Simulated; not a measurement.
## Molecular dynamics of ClF2HSi

The input (input.yaml):

```yaml
crystal:
  periodic: [false, false, false]
  atoms:
    - { symbol: Si, position_ang: [0.1832, 0.0, -0.436103] }
    - { symbol: Cl, position_ang: [1.19587, -5.0e-06, 1.848469] }
    - { symbol: H, position_ang: [1.647509, 4.0e-06, 0.293721] }
    - { symbol: F, position_ang: [-0.798588, 1.298021, -0.347339] }
    - { symbol: F, position_ang: [-0.798592, -1.298019, -0.347349] }
basis:
  gaussian: { orbitals: def2-SVP }
hamiltonian:
  xc: pbe
md:
  timestep: 0.5
  n_steps: 200
  ensemble: nve
  temperature: 300.0
  initial_velocities: maxwell_boltzmann
  seed: 11770
```

Command:

```bash
$ dft run input.yaml --threads 1 --pin off --max-ram 2048MiB --backend cpu --events-out ev --progress --plain --runs-dir out
```

It starts at the highest image of a converged band. Of that band: Neighbouring images differ by up to 1.2 eV, so the band resolves the path poorly. A vibrational analysis at the climbing image gives one clearly imaginary mode, 809i cm⁻¹: a first-order saddle point.

Output, in part (one step line in 3, the closing report, with atoms numbered from 0):

```
md step     0: t =     0.00 fs  T =   300.0 K  F+E_penalty+E_count = -25826.96027385 eV  E_kin = 0.116334 eV  conserved = -25826.84393985 eV  (26 SCF iters)
md step     3: t =     1.50 fs  T =   288.9 K  F+E_penalty+E_count = -25826.95596663 eV  E_kin = 0.112047 eV  conserved = -25826.84391998 eV  (28 SCF iters)
md step     6: t =     3.00 fs  T =   260.2 K  F+E_penalty+E_count = -25826.94478123 eV  E_kin = 0.100894 eV  conserved = -25826.84388715 eV  (29 SCF iters)
md step     9: t =     4.50 fs  T =   225.0 K  F+E_penalty+E_count = -25826.93111546 eV  E_kin = 0.087256 eV  conserved = -25826.84385921 eV  (28 SCF iters)
md step    12: t =     6.00 fs  T =   193.3 K  F+E_penalty+E_count = -25826.91880452 eV  E_kin = 0.074956 eV  conserved = -25826.84384883 eV  (31 SCF iters)
md step    15: t =     7.50 fs  T =   168.7 K  F+E_penalty+E_count = -25826.90928463 eV  E_kin = 0.065426 eV  conserved = -25826.84385843 eV  (31 SCF iters)
md step    18: t =     9.00 fs  T =   148.3 K  F+E_penalty+E_count = -25826.90139213 eV  E_kin = 0.057517 eV  conserved = -25826.84387501 eV  (30 SCF iters)
md step    21: t =    10.50 fs  T =   127.3 K  F+E_penalty+E_count = -25826.89324362 eV  E_kin = 0.049370 eV  conserved = -25826.84387388 eV  (30 SCF iters)
md step    24: t =    12.00 fs  T =   107.5 K  F+E_penalty+E_count = -25826.88553127 eV  E_kin = 0.041693 eV  conserved = -25826.84383817 eV  (31 SCF iters)
md step    27: t =    13.50 fs  T =   102.2 K  F+E_penalty+E_count = -25826.88340424 eV  E_kin = 0.039615 eV  conserved = -25826.84378903 eV  (30 SCF iters)
md step    30: t =    15.00 fs  T =   128.0 K  F+E_penalty+E_count = -25826.89341978 eV  E_kin = 0.049645 eV  conserved = -25826.84377502 eV  (30 SCF iters)
md step    33: t =    16.50 fs  T =   190.1 K  F+E_penalty+E_count = -25826.91753097 eV  E_kin = 0.073727 eV  conserved = -25826.84380361 eV  (29 SCF iters)
md step    36: t =    18.00 fs  T =   280.3 K  F+E_penalty+E_count = -25826.95251750 eV  E_kin = 0.108700 eV  conserved = -25826.84381773 eV  (28 SCF iters)
md step    39: t =    19.50 fs  T =   396.3 K  F+E_penalty+E_count = -25826.99744922 eV  E_kin = 0.153685 eV  conserved = -25826.84376389 eV  (29 SCF iters)
md step    42: t =    21.00 fs  T =   559.8 K  F+E_penalty+E_count = -25827.06073218 eV  E_kin = 0.217087 eV  conserved = -25826.84364559 eV  (28 SCF iters)
md step    45: t =    22.50 fs  T =   816.0 K  F+E_penalty+E_count = -25827.15993987 eV  E_kin = 0.316435 eV  conserved = -25826.84350444 eV  (27 SCF iters)
md step    48: t =    24.00 fs  T =  1219.6 K  F+E_penalty+E_count = -25827.31631428 eV  E_kin = 0.472928 eV  conserved = -25826.84338669 eV  (28 SCF iters)
md step    51: t =    25.50 fs  T =  1818.2 K  F+E_penalty+E_count = -25827.54840323 eV  E_kin = 0.705063 eV  conserved = -25826.84334054 eV  (27 SCF iters)
md step    54: t =    27.00 fs  T =  2635.3 K  F+E_penalty+E_count = -25827.86538103 eV  E_kin = 1.021901 eV  conserved = -25826.84348012 eV  (26 SCF iters)
md step    57: t =    28.50 fs  T =  3633.2 K  F+E_penalty+E_count = -25828.25292196 eV  E_kin = 1.408901 eV  conserved = -25826.84402139 eV  (25 SCF iters)
md step    60: t =    30.00 fs  T =  4657.9 K  F+E_penalty+E_count = -25828.65117364 eV  E_kin = 1.806241 eV  conserved = -25826.84493295 eV  (25 SCF iters)
md step    63: t =    31.50 fs  T =  5460.4 K  F+E_penalty+E_count = -25828.96310317 eV  E_kin = 2.117436 eV  conserved = -25826.84566721 eV  (26 SCF iters)
md step    66: t =    33.00 fs  T =  5855.4 K  F+E_penalty+E_count = -25829.11640400 eV  E_kin = 2.270620 eV  conserved = -25826.84578403 eV  (27 SCF iters)
md step    69: t =    34.50 fs  T =  5840.0 K  F+E_penalty+E_count = -25829.11011276 eV  E_kin = 2.264644 eV  conserved = -25826.84546872 eV  (27 SCF iters)
md step    72: t =    36.00 fs  T =  5537.6 K  F+E_penalty+E_count = -25828.99248516 eV  E_kin = 2.147389 eV  conserved = -25826.84509647 eV  (27 SCF iters)
md step    75: t =    37.50 fs  T =  5082.9 K  F+E_penalty+E_count = -25828.81590855 eV  E_kin = 1.971053 eV  conserved = -25826.84485578 eV  (28 SCF iters)
md step    78: t =    39.00 fs  T =  4561.6 K  F+E_penalty+E_count = -25828.61366645 eV  E_kin = 1.768887 eV  conserved = -25826.84477964 eV  (27 SCF iters)
md step    81: t =    40.50 fs  T =  4000.3 K  F+E_penalty+E_count = -25828.39610676 eV  E_kin = 1.551241 eV  conserved = -25826.84486613 eV  (28 SCF iters)
md step    84: t =    42.00 fs  T =  3369.4 K  F+E_penalty+E_count = -25828.15169227 eV  E_kin = 1.306578 eV  conserved = -25826.84511450 eV  (28 SCF iters)
md step    87: t =    43.50 fs  T =  2597.7 K  F+E_penalty+E_count = -25827.85259872 eV  E_kin = 1.007332 eV  conserved = -25826.84526709 eV  (28 SCF iters)
md step    90: t =    45.00 fs  T =  1700.9 K  F+E_penalty+E_count = -25827.50381881 eV  E_kin = 0.659567 eV  conserved = -25826.84425217 eV  (30 SCF iters)
md step    93: t =    46.50 fs  T =  1114.9 K  F+E_penalty+E_count = -25827.27436177 eV  E_kin = 0.432344 eV  conserved = -25826.84201824 eV  (29 SCF iters)
md step    96: t =    48.00 fs  T =  1527.0 K  F+E_penalty+E_count = -25827.43496306 eV  E_kin = 0.592157 eV  conserved = -25826.84280616 eV  (27 SCF iters)
md step    99: t =    49.50 fs  T =  2688.8 K  F+E_penalty+E_count = -25827.88846672 eV  E_kin = 1.042681 eV  conserved = -25826.84578555 eV  (27 SCF iters)
md step   102: t =    51.00 fs  T =  3690.0 K  F+E_penalty+E_count = -25828.27739405 eV  E_kin = 1.430925 eV  conserved = -25826.84646954 eV  (27 SCF iters)
md step   105: t =    52.50 fs  T =  4232.6 K  F+E_penalty+E_count = -25828.48716426 eV  E_kin = 1.641330 eV  conserved = -25826.84583379 eV  (26 SCF iters)
md step   108: t =    54.00 fs  T =  4487.2 K  F+E_penalty+E_count = -25828.58539246 eV  E_kin = 1.740047 eV  conserved = -25826.84534560 eV  (27 SCF iters)
md step   111: t =    55.50 fs  T =  4617.3 K  F+E_penalty+E_count = -25828.63563867 eV  E_kin = 1.790501 eV  conserved = -25826.84513772 eV  (26 SCF iters)
md step   114: t =    57.00 fs  T =  4694.7 K  F+E_penalty+E_count = -25828.66554102 eV  E_kin = 1.820508 eV  conserved = -25826.84503333 eV  (27 SCF iters)
md step   117: t =    58.50 fs  T =  4750.4 K  F+E_penalty+E_count = -25828.68709042 eV  E_kin = 1.842102 eV  conserved = -25826.84498817 eV  (27 SCF iters)
md step   120: t =    60.00 fs  T =  4791.6 K  F+E_penalty+E_count = -25828.70321233 eV  E_kin = 1.858106 eV  conserved = -25826.84510639 eV  (27 SCF iters)
md step   123: t =    61.50 fs  T =  4766.5 K  F+E_penalty+E_count = -25828.69393823 eV  E_kin = 1.848372 eV  conserved = -25826.84556624 eV  (26 SCF iters)
md step   126: t =    63.00 fs  T =  4501.3 K  F+E_penalty+E_count = -25828.59197296 eV  E_kin = 1.745523 eV  conserved = -25826.84645024 eV  (26 SCF iters)
md step   129: t =    64.50 fs  T =  3712.3 K  F+E_penalty+E_count = -25828.28608758 eV  E_kin = 1.439568 eV  conserved = -25826.84651981 eV  (27 SCF iters)
md step   132: t =    66.00 fs  T =  2491.6 K  F+E_penalty+E_count = -25827.80941279 eV  E_kin = 0.966198 eV  conserved = -25826.84321469 eV  (27 SCF iters)
md step   135: t =    67.50 fs  T =  1843.7 K  F+E_penalty+E_count = -25827.55706444 eV  E_kin = 0.714961 eV  conserved = -25826.84210317 eV  (27 SCF iters)
md step   138: t =    69.00 fs  T =  2076.1 K  F+E_penalty+E_count = -25827.65034358 eV  E_kin = 0.805074 eV  conserved = -25826.84526990 eV  (29 SCF iters)
md step   141: t =    70.50 fs  T =  2258.5 K  F+E_penalty+E_count = -25827.72151227 eV  E_kin = 0.875817 eV  conserved = -25826.84569547 eV  (29 SCF iters)
md step   144: t =    72.00 fs  T =  2089.4 K  F+E_penalty+E_count = -25827.65480781 eV  E_kin = 0.810229 eV  conserved = -25826.84457833 eV  (29 SCF iters)
md step   147: t =    73.50 fs  T =  1866.5 K  F+E_penalty+E_count = -25827.56759549 eV  E_kin = 0.723808 eV  conserved = -25826.84378750 eV  (29 SCF iters)
md step   150: t =    75.00 fs  T =  1864.5 K  F+E_penalty+E_count = -25827.56648395 eV  E_kin = 0.723009 eV  conserved = -25826.84347539 eV  (29 SCF iters)
md step   153: t =    76.50 fs  T =  2203.6 K  F+E_penalty+E_count = -25827.69805839 eV  E_kin = 0.854512 eV  conserved = -25826.84354600 eV  (28 SCF iters)
md step   156: t =    78.00 fs  T =  2862.8 K  F+E_penalty+E_count = -25827.95415791 eV  E_kin = 1.110127 eV  conserved = -25826.84403047 eV  (28 SCF iters)
md step   159: t =    79.50 fs  T =  3674.7 K  F+E_penalty+E_count = -25828.26977434 eV  E_kin = 1.424989 eV  conserved = -25826.84478551 eV  (28 SCF iters)
md step   162: t =    81.00 fs  T =  4382.0 K  F+E_penalty+E_count = -25828.54442713 eV  E_kin = 1.699259 eV  conserved = -25826.84516858 eV  (27 SCF iters)
md step   165: t =    82.50 fs  T =  4822.0 K  F+E_penalty+E_count = -25828.71494622 eV  E_kin = 1.869890 eV  conserved = -25826.84505587 eV  (28 SCF iters)
md step   168: t =    84.00 fs  T =  4967.8 K  F+E_penalty+E_count = -25828.77178177 eV  E_kin = 1.926394 eV  conserved = -25826.84538730 eV  (28 SCF iters)
md step   171: t =    85.50 fs  T =  4746.4 K  F+E_penalty+E_count = -25828.68610267 eV  E_kin = 1.840573 eV  conserved = -25826.84552918 eV  (28 SCF iters)
md step   174: t =    87.00 fs  T =  4171.9 K  F+E_penalty+E_count = -25828.46267670 eV  E_kin = 1.617774 eV  conserved = -25826.84490296 eV  (28 SCF iters)
md step   177: t =    88.50 fs  T =  3460.6 K  F+E_penalty+E_count = -25828.18619470 eV  E_kin = 1.341964 eV  conserved = -25826.84423090 eV  (28 SCF iters)
md step   180: t =    90.00 fs  T =  2838.6 K  F+E_penalty+E_count = -25827.94468294 eV  E_kin = 1.100760 eV  conserved = -25826.84392280 eV  (27 SCF iters)
md step   183: t =    91.50 fs  T =  2411.6 K  F+E_penalty+E_count = -25827.77909348 eV  E_kin = 0.935159 eV  conserved = -25826.84393448 eV  (28 SCF iters)
md step   186: t =    93.00 fs  T =  2174.3 K  F+E_penalty+E_count = -25827.68730760 eV  E_kin = 0.843143 eV  conserved = -25826.84416493 eV  (28 SCF iters)
md step   189: t =    94.50 fs  T =  2046.2 K  F+E_penalty+E_count = -25827.63806897 eV  E_kin = 0.793485 eV  conserved = -25826.84458429 eV  (27 SCF iters)
md step   192: t =    96.00 fs  T =  1898.5 K  F+E_penalty+E_count = -25827.58117384 eV  E_kin = 0.736201 eV  conserved = -25826.84497314 eV  (26 SCF iters)
md step   195: t =    97.50 fs  T =  1673.4 K  F+E_penalty+E_count = -25827.49309565 eV  E_kin = 0.648914 eV  conserved = -25826.84418144 eV  (29 SCF iters)
md step   198: t =    99.00 fs  T =  1746.0 K  F+E_penalty+E_count = -25827.51898780 eV  E_kin = 0.677083 eV  conserved = -25826.84190483 eV  (28 SCF iters)
md step   200: t =   100.00 fs  T =  2320.1 K  F+E_penalty+E_count = -25827.74196070 eV  E_kin = 0.899672 eV  conserved = -25826.84228839 eV  (26 SCF iters)
Total energy: -25827.74198662 eV, -949.1520113358 hartree
Atom 0 at     0.219301     0.003770    -0.224290 Å, force     1.039417     0.125145     1.747133 eV/Å
Atom 1 at     1.049831    -0.006493     1.680398 Å, force     0.421265     0.049989    -0.820343 eV/Å
Atom 2 at     0.128500     0.207897    -1.590906 Å, force     2.573922    -0.364406    -3.244516 eV/Å
Atom 3 at    -0.664015     1.286808    -0.313463 Å, force    -2.300809     3.229886     1.602857 eV/Å
Atom 4 at    -0.633439    -1.291303    -0.280741 Å, force    -1.733796    -3.040615     0.714869 eV/Å
Dipole moment:     0.295358    -0.017261    -0.066197 e Å
```

The run went to its last step. The conserved energy stayed within 0.57 meV per atom of its start (net change 0.33 meV per atom), so the integration is sound. The kinetic energy rose, since the run started high on the potential surface and went downhill. A run of 0.1 ps of so small a system gives no equilibrium averages. The orbitals stay closed-shell, which can raise the energy where a bond breaks towards radicals; this wasn't checked here.

Between its relaxed ends the band would form Cl2–H3 and break Si1–Cl2, Si1–H3. These pairs go: Cl2–H3 1.62 → 3.41 Å, Si1–Cl2 2.50 → 2.08 Å, Si1–H3 1.64 → 1.38 Å. In the last frame they stand as before the step (other bonds may differ from the relaxed reactants and products). It ends as one piece, ClF2HSi. Pairs count as bonded within 1.25 times the sum of covalent radii (0.12 Å more for H–H).

Last frame:

```xyz
5
Properties=species:S:1:pos:R:3
Si 0.219 0.004 -0.224
Cl 1.050 -0.006 1.680
H 0.129 0.208 -1.591
F -0.664 1.287 -0.314
F -0.633 -1.291 -0.281
```

Run time: 4.3 min on 1 thread of AMD EPYC 7R43 64-Core Processor (Zen 3), with other jobs on the host, peak memory 0.12 GiB.
